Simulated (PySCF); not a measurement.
Cl3GaH2S, neutral, multiplicity 1.

```xyz
7

Ga     0.2366     0.1643    -0.0135
Cl     1.4741    -0.9226    -1.3827
Cl     0.6320    -0.1017     2.0837
Cl    -0.5833     2.0492    -0.6175
S     -1.8396    -1.2270    -0.1554
H     -1.3475    -2.2416     0.5854
H     -2.4408    -0.6427     0.9016
```
Charge 0, spin multiplicity 1.

Coordinates come from a ωB97X-D3(BJ)/def2-SVP optimisation. A frequency run showed that this geometry is not a minimum. The structure was generated by enumeration; whether it is a known compound was not checked.

Calculation: PBE0/pcSseg-1 in PySCF. Non-relativistic, no solvent.

Computed absolute GIAO shielding of each atom: isotropic value and principal components (ppm):
```tsv
atom	σ(iso)	σ11	σ22	σ33	span
Ga1	1444.9	1192.5	1558.1	1584.2	391.7
Cl2	894.8	819.0	842.8	1022.6	203.6
Cl3	865.4	762.5	826.3	1007.4	245.0
Cl4	894.0	818.1	842.3	1021.4	203.2
S5	619.2	526.5	631.2	699.8	173.3
H6	28.3	22.5	25.2	37.1	14.6
H7	28.3	22.6	25.2	37.0	14.4
```
